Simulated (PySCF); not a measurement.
H$_{3}$ClSiTe, singlet, at a GFN2-xTB geometry (core potentials on Te).

The PySCF input:
```python
from pyscf import gto, scf, dft, solvent

mol = gto.Mole()
mol.atom = '''
    Te   -0.02326747   -0.08354989    0.66181763
    Cl   -0.99873751   -1.35438288   -1.06524320
    Si    1.03228944    1.55203614   -0.91240981
    H     2.01284786    0.91040919   -1.78191324
    H     1.69075163    2.49758987   -0.02145143
    H     0.03279420    2.23259792   -1.72828070
'''
mol.basis = 'def2-svp'
mol.ecp = {'Te': 'def2-svp'}
mol.verbose = 4
mol.build()

mf = dft.RKS(mol)
mf.xc = 'pbe0'
mf = mf.PCM()
mf.with_solvent.method = 'IEF-PCM'
mf.with_solvent.eps = 78.3553
mf.with_solvent.vdw_scale = 1.4
mf.kernel()
```

**Question.** What is the computed nuclear repulsion energy (PBE0/def2-SVP, IEF-PCM(water) (PySCF))?

**Answer.** 232.2845 Eh

**Question.** Give the HOMO-LUMO gap at the level PBE0/def2-SVP, IEF-PCM(water).

**Answer.** 4.03 eV

**Question.** Estimate the Mulliken (on the basis functions themselves) charges in atom order that PBE0/def2-SVP, IEF-PCM(water) returns for this input.

**Answer.** Te1 0.11, Cl2 -0.28, Si3 0.26, H4 -0.03, H5 -0.03, H6 -0.03
